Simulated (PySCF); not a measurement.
Computed properties of B(F)(GeH3)(H) (BFGeH4), SMILES F[BH][GeH3]

B(F)(GeH3)(H) (BFGeH4), SMILES F[BH][GeH3]. Geometry: PBE0-D3(BJ)/def2-TZVP. One conformer was computed; it need not be the lowest. All values are computed for the isolated molecule unless a solvent is named; none is compared with measurement here.

**Structure.** All 15 harmonic modes at PBE0-D3(BJ)/def2-TZVP (PySCF) are real, so it is a minimum. With heavy atoms numbered as in [BH:1]([F:2])[GeH3:3], the shortest bond between them is B1–F2 at 1.319 Å and the longest B1–Ge3 at 2.079 Å.

**Vibrations.** The strongest infrared lines (harmonic, unscaled, degenerate partners summed) lie at 1321 cm⁻¹ (264 km/mol, B 66 %, F 28 %), 2585 cm⁻¹ (143 km/mol, H 91 %, B 9 %), 802 cm⁻¹ (135 km/mol, H 97 %). The softest mode is at 51 cm⁻¹ and the zero-point energy is 23.6 kcal/mol.

**Electronic structure.** ωB97X/def2-TZVPD (PySCF) places the frontier levels at -10.48 and 0.56 eV, a gap of 11.04 eV, and gives a dipole moment of 0.55 D and a mean polarisability of 48.6 bohr³.

**Excitations.** TDA-M06-2X/def2-SVPD (PySCF) has S1 at 4.66 eV (266 nm, f = 0.008, weak); the most intense of the 10 singlets computed lies at 8.40 eV (f = 0.33). T1 (TDA) is at 4.02 eV, 0.64 eV under S1. No vertical singlet excitation falls in the visible range (under 3.1 eV).

**NMR.** GIAO shifts at B3LYP/pcSseg-1 (PySCF) (non-relativistic, atoms alike by connectivity averaged): ¹H from 3.7 to 7.0 ppm against TMS; ¹⁹F at 63.0 ppm against CFCl3; ¹¹B at 65.4 ppm against BF3.
